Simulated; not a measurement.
The numbers below are computed, except where a source is named.
U LX, configuration [Ar] 3d10 4s2 4p3.

Code: a radial shooting solver on a logarithmic mesh with Libxc functionals. Model: scalar-relativistic Kohn-Sham, exchange-only LDA, spin-polarised, spherical densities, point nucleus; open shells are filled with parallel spins first (spin-orbit coupling, left out, can overturn this in heavy ions).

Energy parts (Ry):
total: -50189.3275
kinetic: 60042.8296
electron-nucleus: -118017.9197
Hartree: 8415.0259
exchange: -629.2633

Orbitals (lengths in bohr, moments of r in powers of bohr; <r^-3> diverges for s and p1/2; r(90%) holds 90 % of the orbital's charge):
orbital  occ.  eigenvalue (Ry)  <r^-3>  r(90%)
1s up       1        -8784.687       -  0.0253
1s down     1        -8784.329       -  0.0253
2s up       1        -1848.563       -  0.0893
2s down     1        -1848.341       -  0.0893
2p up       3        -1578.710   47680  0.0872
2p down     3        -1578.415   47670  0.0872
3s up       1        -644.6358       -   0.213
3s down     1        -644.3042       -   0.213
3p up       3        -568.9637   12060   0.222
3p down     3        -568.5929   12070   0.222
3d up       5        -506.2896    1349   0.207
3d down     5        -505.9556    1350   0.207
4s up       1        -314.1053       -   0.408
4s down     1        -312.6713       -   0.407
4p up       3        -285.7163    4263   0.428
4p down     0        -284.2634    4270   0.428

The highest occupied level is 4p up at -3887.4 eV. For comparison, the ionisation energy in NIST's Atomic Spectra Database is 3827 eV (theoretical). In exact Kohn-Sham theory the highest level is minus the ionisation energy; the functional's error, spin-orbit coupling or QED terms that a run lacks, the filling of open shells and the uncertainty of a tabulated value can all part the two. Spin moment in Bohr magnetons: 3. The density falls to 0.001 e/bohr^3 at r = 0.77 bohr. Summed over all electrons, <r^2> = 0.9365 bohr^2, which gives a Langevin (diamagnetic) susceptibility term of -0.742 x 10^-6 cm^3/mol.

Timing: the calculation behind this took 0.27 s (wall time) on one thread (processor not recorded).
